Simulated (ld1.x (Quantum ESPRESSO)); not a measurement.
**Cm (Z = 96): PAW pseudisation with PW91, scalar-relativistic reference atom.**

Cm, PAW, made with ld1.x (Quantum ESPRESSO) 7.5 (PW91, scalar-relativistic). Core [Xe] 4f14 5d10, reference 5f7 6s2 6p6 6d1 7s1.75 7p0.25. Waves: 6s (bound): rcut 2.05, rcutus 2.85 bohr; 7s (bound): rcut 2.05, rcutus 2.85 bohr; 6p (bound): rcut 2.20, rcutus 2.50 bohr; 7p (bound): rcut 2.20, rcutus 2.50 bohr; 6d (bound): rcut 3.30, rcutus 3.90 bohr; 6d channel at 0.7 Ry: rcut 3.30, rcutus 3.90 bohr; 5f (bound): rcut 0.95, rcutus 1.05 bohr; 5f channel at 0.35 Ry: rcut 0.95, rcutus 1.05 bohr. Local part: all-electron potential smoothed inside 2.15 bohr (lloc = -2). Core correction: Bessel-smoothed model core inside 0.95 bohr. Augmentation charge: BESSEL, radius 1.10 bohr.

All-electron outer shells of the reference configuration (PW91, scalar-relativistic, ld1.x):

| shell | level (eV) | outermost node (bohr) | outermost maximum (bohr) |
| --- | --- | --- | --- |
| 5p | -247.96 | 0.38 | 0.65 |
| 5d | -121.49 | 0.40 | 0.73 |
| 6s | -56.52 | 0.72 | 1.23 |
| 6p | -26.40 | 0.82 | 1.49 |
| 5f | -7.24 | 0.40 | 0.91 |
| 7s | -4.84 | 1.60 | 3.23 |
| 6d | -2.37 | 0.98 | 2.25 |
| 7p | -1.33 | 2.06 | 4.76 |

Question: Does the generator finish with these settings?

Answer: No. ld1.x (Quantum ESPRESSO) 7.5 stopped with "new_paw_hamiltonian: negative rho": the spherical valence density built from the smooth waves and the augmentation charge turned negative at some radius.

Run time: the run behind this lasted 0.31 s of wall time on one thread (processor not recorded).
